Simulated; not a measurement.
The numbers below are computed, except where a source is named.
Task: Species: Sg3+. Configuration: [Rn] 5f14 6d2 7p1 (not the ground configuration). Level of theory: scalar-relativistic Kohn-Sham, PBE, spin-polarised, spherical densities, point nucleus; open shells are filled with parallel spins first (spin-orbit coupling, left out, can overturn this in heavy ions) (a radial shooting solver on a logarithmic mesh with Libxc functionals). Some entries of the table are withheld. Estimate them.

orbital,occ.,eigenvalue (eV),<1/r> (bohr^-1),<r> (bohr)
1s up,1,-166567.1,165.8,0.01081
1s down,1,-166567.1,165.8,0.01081
2s up,1,-33043.91,39.04,0.04540
2s down,1,-33043.85,39.04,0.04540
2p up,3,-25630.08,29.09,0.04466
2p down,3,-25630.02,29.09,0.04466
3s up,1,-8731.028,14.05,0.1180
3s down,1,-8731.009,14.05,0.1180
3p up,3,-6738.667,11.35,0.1263
3p down,3,-6738.648,11.35,0.1263
3d up,5,-5410.733,10.31,0.1159
3d down,5,-5410.695,10.31,0.1159
4s up,1,-2431.981,6.147,0.2524
4s down,1,-2431.932,6.147,0.2524
4p up,3,-1787.070,5.114,0.2796
4p down,3,-1787.025,5.114,0.2796
4d up,5,-1280.985,4.596,0.2887
4d down,5,-1280.931,4.596,0.2887
4f up,7,-789.6014,4.249,0.2762
4f down,7,-789.5519,4.249,0.2762
5s up,1,-614.1851,2.878,0.5046
5s down,1,-614.0670,2.878,0.5047
5p up,3,-403.9717,2.389,0.5795
5p down,3,-403.8737,2.388,0.5795
5d up,5,-225.2508,2.022,0.6618
5d down,5,-225.1505,2.023,0.6616
6s up,1,-123.4617,1.250,(1)
6s down,1,-122.8287,1.256,(2)
6p up,3,-72.1882,0.9597,1.352
6p down,3,-70.9510,0.9677,1.343
5f up,7,-61.7614,1.522,0.8604
5f down,7,-61.4403,1.528,0.8555
6d up,2,-32.7424,0.6543,(3)
6d down,0,-30.8487,0.6614,(4)
7p up,1,(5),0.3932,3.201

Result: 
(1) 6s up <r> (bohr): 1.076
(2) 6s down <r> (bohr): 1.072
(3) 6d up <r> (bohr): 1.929
(4) 6d down <r> (bohr): 1.913
(5) 7p up eigenvalue (eV): -22.2932

Time and hardware: the calculation behind this needed 0.42 s (wall time) on one thread (processor not recorded).
